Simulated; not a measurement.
The numbers below are computed, except where a source is named.
The cadmium ion Cd3+, configuration [Kr] 4d9.

Level of theory: scalar-relativistic Kohn-Sham, OLYP, spin-polarised, spherical densities, finite nucleus; open shells are filled with parallel spins first (spin-orbit coupling, left out, can overturn this in heavy ions); Fermi nuclear charge, rms radius 4.6087 fm (a radial shooting solver on a logarithmic mesh with Libxc functionals).

Energy parts (eV):
| part | energy |
|---|---|
| total | -152231.967 |
| kinetic | 158405.312 |
| electron-nucleus | -366461.458 |
| Hartree | 60059.343 |
| exchange-correlation | -4235.165 |

Orbitals (lengths in bohr, moments of r in powers of bohr):
1s up: occ. 1; eigenvalue (eV) -26557.99; <1/r> 50.63; <r^4> 4.067e-06; <r^2> 0.001250; <r> 0.03040
1s down: occ. 1; eigenvalue (eV) -26557.99; <1/r> 50.63; <r^4> 4.067e-06; <r^2> 0.001250; <r> 0.03040
2s up: occ. 1; eigenvalue (eV) -3977.359; <1/r> 11.52; <r^4> 0.0007171; <r^2> 0.02043; <r> 0.1317
2s down: occ. 1; eigenvalue (eV) -3977.123; <1/r> 11.52; <r^4> 0.0007171; <r^2> 0.02043; <r> 0.1317
2p up: occ. 3; eigenvalue (eV) -3573.292; <1/r> 11.11; <r^4> 0.0005145; <r^2> 0.01611; <r> 0.1149
2p down: occ. 3; eigenvalue (eV) -3573.113; <1/r> 11.11; <r^4> 0.0005145; <r^2> 0.01610; <r> 0.1149
3s up: occ. 1; eigenvalue (eV) -771.2152; <1/r> 4.065; <r^4> 0.03292; <r^2> 0.1467; <r> 0.3581
3s down: occ. 1; eigenvalue (eV) -771.0926; <1/r> 4.065; <r^4> 0.03289; <r^2> 0.1466; <r> 0.3581
3p up: occ. 3; eigenvalue (eV) -638.6365; <1/r> 3.873; <r^4> 0.03506; <r^2> 0.1478; <r> 0.3568
3p down: occ. 3; eigenvalue (eV) -638.4935; <1/r> 3.873; <r^4> 0.03502; <r^2> 0.1478; <r> 0.3568
3d up: occ. 5; eigenvalue (eV) -431.3976; <1/r> 3.647; <r^4> 0.03290; <r^2> 0.1329; <r> 0.3342
3d down: occ. 5; eigenvalue (eV) -431.1766; <1/r> 3.647; <r^4> 0.03285; <r^2> 0.1328; <r> 0.3341
4s up: occ. 1; eigenvalue (eV) -142.1254; <1/r> 1.577; <r^4> 1.122; <r^2> 0.8673; <r> 0.8756
4s down: occ. 1; eigenvalue (eV) -141.2529; <1/r> 1.578; <r^4> 1.121; <r^2> 0.8669; <r> 0.8753
4p up: occ. 3; eigenvalue (eV) -102.9690; <1/r> 1.427; <r^4> 1.657; <r^2> 1.033; <r> 0.9511
4p down: occ. 3; eigenvalue (eV) -102.0841; <1/r> 1.427; <r^4> 1.659; <r^2> 1.033; <r> 0.9510
4d up: occ. 5; eigenvalue (eV) -46.3997; <1/r> 1.117; <r^4> 5.062; <r^2> 1.674; <r> 1.190
4d down: occ. 4; eigenvalue (eV) -45.5435; <1/r> 1.114; <r^4> 5.188; <r^2> 1.688; <r> 1.194

The highest occupied level is 4d down at -45.543 eV. Spin moment in Bohr magnetons: 1. Summed over all electrons, <r^2> = 25.71 bohr^2, which gives a Langevin (diamagnetic) susceptibility term of -20.4 x 10^-6 cm^3/mol. The spin density at the nucleus is -0.7802 e/bohr^3 (1s -0.0374, 2s -0.5279, 3s 0.0633, 4s -0.2782). The density falls to 0.001 e/bohr^3 at r = 3.03 bohr. The electron density at the nucleus is 1.636e+05 e/bohr^3 (large components only). For comparison, the ionisation energy in NIST's Atomic Spectra Database is 51 eV (theoretical). In exact Kohn-Sham theory the highest level is minus the ionisation energy, but local and semilocal functionals leave it too shallow, through self-interaction and a potential that decays too fast; potentials with the right tail come closer.

Run time: the run behind this took 0.18 s of wall time on one thread (processor not recorded).
